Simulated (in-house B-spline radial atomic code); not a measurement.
Inner levels of livermorium as electrons are removed. A shift is the extra binding of the orbital against the neutral atom ([Rn] 5f14 6d10 7s2 7p4). Computed with a radial B-spline atomic code at the basis-set limit: non-relativistic Hartree-Fock, average of the configuration, point nuclei.

For ions that NIST doesn't list, the configuration is carried over from the isoelectronic series.

This level leaves out relativity, spin-orbit splitting included, which matters for heavy ions.

| ion | configuration | shift of 3p (eV) | shift of 3s (eV) | shift of 1s (eV) | radius of 3p (bohr) | radius of 3s (bohr) | radius of 1s (bohr) | Σ<r²> (bohr²) | change of density at nucleus (bohr⁻³) |
| --- | --- | --- | --- | --- | --- | --- | --- | --- | --- |
| Lv73+ | [Kr] 4d7 | 4341.58 | 4320.65 | 4547.37 | 0.12249 | 0.12993 | 0.013016 | 1.2682 | -22.58 |
| Lv74+ | [Kr] 4d6 | 4462.83 | 4440.4 | 4688.67 | 0.12237 | 0.12982 | 0.013016 | 1.2 | 137.98 |
| Lv75+ | [Kr] 4d5 | 4584.87 | 4560.9 | 4831.11 | 0.12225 | 0.1297 | 0.013016 | 1.1329 | 300.38 |
| Lv76+ | [Kr] 4d4 | 4707.68 | 4682.15 | 4974.69 | 0.12212 | 0.12958 | 0.013016 | 1.0668 | 464.66 |
| Lv77+ | [Kr] 4d3 | 4831.26 | 4804.14 | 5119.42 | 0.122 | 0.12947 | 0.013016 | 1.0016 | 630.81 |
| Lv78+ | [Kr] 4d2 | 4955.62 | 4926.87 | 5265.3 | 0.12187 | 0.12935 | 0.013016 | 0.93733 | 798.83 |
| Lv79+ | [Kr] 4d1 | 5080.75 | 5050.34 | 5412.31 | 0.12175 | 0.12923 | 0.013016 | 0.87403 | 968.72 |
| Lv80+ | [Ar] 3d10 4s2 4p6 | 5206.64 | 5174.54 | 5560.47 | 0.12162 | 0.1291 | 0.013016 | 0.81166 | 1140.47 |
| Lv81+ | [Ar] 3d10 4s2 4p5 | 5326.13 | 5293.34 | 5709.19 | 0.12162 | 0.129 | 0.013015 | 0.74388 | 1318.67 |

Cost: 10 timed runs behind this took 0.04 to 0.15 s of wall time each (median 0.07 s), on one thread (processor not recorded).
